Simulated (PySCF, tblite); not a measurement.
Isomers of C5H10ClNSi2. Computed with GFN2-xTB (tblite): harmonic, unscaled wavenumbers at the GFN2-xTB geometry, gas phase. The method is semi-empirical: single wavenumbers can be off by several per cent or more. Modes of hydrogen on silicon can be 10 to 20 % off. One conformer each.

Electronic energies: PBE0/pcSseg-1 single points on the GFN2-xTB geometries (PySCF, gas phase).

```csv
SMILES,"electronic energy, lowest = 0 (kcal/mol)"
Cl/C1=C/[SiH2]/C=C\CN[SiH2]1,34.4
N#C[Si@@H]1CC[C@@H](Cl)[SiH2]C1,7.4
N#C[C@@H]1[C@H](Cl)C[C@@H]1[SiH2][SiH3],57.9
C=C[SiH2][Si@H](CCl)CC#N,45.9
C[C@@H]1[SiH2][C@@H](C#N)[Si@@H]1CCl,30.0
C=C(C#N)[SiH2][Si](C)(C)Cl,0.0
N#C[C@@H]1[C@@H](Cl)C[C@H]1[SiH2][SiH3],55.3
C=C[C@@]([SiH3])(C#N)[C@@H]([SiH3])Cl,66.7
```

Problem. How do GFN2-xTB zero-point energies change the relative energies?

Solution. 
```csv
SMILES,ZPE (kcal/mol),of it from modes above 1550 cm⁻¹,electronic (kcal/mol),"with ZPE, lowest = 0 (kcal/mol)",lowest mode (cm⁻¹),rings
C=C(C#N)[SiH2][Si](C)(C)Cl,82.8,46.9,0.0,0.0,6i,0
N#C[Si@@H]1CC[C@@H](Cl)[SiH2]C1,84.2,42.7,7.4,8.8,44,1
C[C@@H]1[SiH2][C@@H](C#N)[Si@@H]1CCl,83.3,43.2,30.0,30.5,45,1
Cl/C1=C/[SiH2]/C=C\CN[SiH2]1,82.2,43.6,34.4,33.8,28,1
C=C[SiH2][Si@H](CCl)CC#N,81.0,45.4,45.9,44.2,4,0
N#C[C@@H]1[C@@H](Cl)C[C@H]1[SiH2][SiH3],80.7,40.7,55.3,53.2,23,1
N#C[C@@H]1[C@H](Cl)C[C@@H]1[SiH2][SiH3],80.7,40.7,57.9,55.9,4i,1
C=C[C@@]([SiH3])(C#N)[C@@H]([SiH3])Cl,77.8,43.2,66.7,61.8,46,0
```

The zero-point energies span 6.4 kcal/mol, from `C=C[C@@]([SiH3])(C#N)[C@@H]([SiH3])Cl` to `N#C[Si@@H]1CC[C@@H](Cl)[SiH2]C1`. Slightly imaginary modes are left out of the zero-point energy: `C=C(C#N)[SiH2][Si](C)(C)Cl` 5.7i cm⁻¹ and `N#C[C@@H]1[C@H](Cl)C[C@@H]1[SiH2][SiH3]` 4.0i cm⁻¹. The order is unchanged.

Problem. And how do the electronic energies of GFN2-xTB itself compare?

Solution. `C=C(C#N)[SiH2][Si](C)(C)Cl` 2.8; `N#C[Si@@H]1CC[C@@H](Cl)[SiH2]C1` 9.6; `C[C@@H]1[SiH2][C@@H](C#N)[Si@@H]1CCl` 20.3; `Cl/C1=C/[SiH2]/C=C\CN[SiH2]1` 0.0; `C=C[SiH2][Si@H](CCl)CC#N` 38.1; `N#C[C@@H]1[C@@H](Cl)C[C@H]1[SiH2][SiH3]` 11.0; `N#C[C@@H]1[C@H](Cl)C[C@@H]1[SiH2][SiH3]` 12.8; `C=C[C@@]([SiH3])(C#N)[C@@H]([SiH3])Cl` 14.6 kcal/mol, lowest = 0. Against the energies above, taken from the same isomer `C=C(C#N)[SiH2][Si](C)(C)Cl`, the largest difference is 54.9 kcal/mol.

Problem. What do entropy and thermal enthalpy add at 298.15 K and 1 bar (rigid rotor, harmonic oscillator, one conformer each)?

Solution. 
```tsv
SMILES	point group	symmetry number	S (cal/(mol K))	H − H(0) (kcal/mol)	ZPE + H − H(0) − TS (kcal/mol)
N#C[Si@@H]1CC[C@@H](Cl)[SiH2]C1	C1	1	106.3	7.86	60.3
C[C@@H]1[SiH2][C@@H](C#N)[Si@@H]1CCl	C1	1	110.0	8.33	58.8
Cl/C1=C/[SiH2]/C=C\CN[SiH2]1	C1	1	105.8	7.82	58.5
C=C[C@@]([SiH3])(C#N)[C@@H]([SiH3])Cl	C1	1	113.1	8.86	53.0
```

Not tabulated: `C=C(C#N)[SiH2][Si](C)(C)Cl` (lowest mode only 6i cm⁻¹); `C=C[SiH2][Si@H](CCl)CC#N` (lowest mode only 4 cm⁻¹); `N#C[C@@H]1[C@@H](Cl)C[C@H]1[SiH2][SiH3]` (lowest mode only 23 cm⁻¹); `N#C[C@@H]1[C@H](Cl)C[C@@H]1[SiH2][SiH3]` (lowest mode only 4i cm⁻¹).

Wall-clock times with 19 atoms in the input: PBE0/pcSseg-1 NMR shielding in PySCF (8 runs), 56 s to 1.9 min each. They ran on one thread of Arm Neoverse N1 or Arm Neoverse V1. The times give a sense of scale. The hosts were shared, so the times are rough.
